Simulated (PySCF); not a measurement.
# Electron correlation in At(2+) (astatine, charge +2)

[Xe] 4f14 5d10 6s2 6p3, high-spin 4S determinant. Computed with PySCF 2.14 in aug-cc-pVQZ-DK3, with the spin-free X2C one-electron Hamiltonian (Gaussian nucleus). Frozen: [Xe] 4f14 5d10; 5 electrons correlated.

```json
{"level": "CCSD", "correlation energy (mhartree)": "-66.85"}
{"level": "(T)", "correlation energy (mhartree)": "-1.61"}
{"level": "CCSD(T)", "correlation energy (mhartree)": "-68.46"}
```

Diagnostics: T1 = 0.0025, D1 = 0.0056, largest double amplitude 0.032.

Spin-orbit coupling is strong in this species (close to jj coupling), so the high-spin LS determinant is a model state, not a physical level.

Cost of the coupled-cluster step: roughly 16 core-seconds, for 5 correlated electrons.

Spin-orbit coupling is strong in this species, so the high-spin LS determinant is a model state.
